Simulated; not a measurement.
Relaxation of CH5BSi2 (9 atoms, charge 0, multiplicity 1), to a largest force component of 0.02 eV/Å in at most 50 steps.

All numbers below come from RKS PBE-D4/STO-3G.

```xyz
9
Properties=species:S:1:pos:R:3:forces:R:3
B 0.531 2.775 -0.373 -0.90 -1.74 0.13
Si -0.290 1.174 -0.081 0.22 -0.47 0.26
C 0.504 -0.505 0.036 -1.48 -0.62 -0.06
Si -0.281 -2.080 0.165 0.50 1.48 -0.18
H 1.024 3.790 -0.115 0.24 0.47 0.00
H -1.752 0.967 -0.150 0.39 0.50 -0.18
H 1.588 -0.482 0.082 0.70 -0.18 0.05
H 0.401 -3.362 0.330 0.19 0.31 -0.02
H -1.726 -2.276 0.105 0.14 0.27 0.00
```

Task: Where does it end, and by what steps?

Result: The run converged. Limits of this set-up: minimal basis. After 6 steps the energy has fallen by 0.275 eV; Si2 moved furthest, 0.30 Å.

```
step  energy less start (eV)  largest force component (eV/Å)  accepted
   0                  0.0000                           1.745       yes
   1                 -0.2442                           0.631       yes
   2                 -0.2711                           0.208       yes
   3                 -0.2709                           0.150        no
   4                 -0.2732                           0.097       yes
   5                 -0.2746                           0.041       yes
   6                 -0.2749                           0.010       yes
```

```xyz
9
Properties=species:S:1:pos:R:3
B 0.484 2.590 -0.413
Si -0.344 1.127 0.207
C 0.492 -0.492 0.180
Si -0.260 -2.016 0.057
H 1.028 3.632 -0.360
H -1.766 1.046 -0.116
H 1.589 -0.470 0.260
H 0.482 -3.262 0.165
H -1.705 -2.154 0.020
```

Whether the end is a true minimum wasn't checked by a vibrational analysis.

Run time: 13 s on 1 thread of Arm Neoverse V1, on a shared host, peak memory 0.12 GiB.
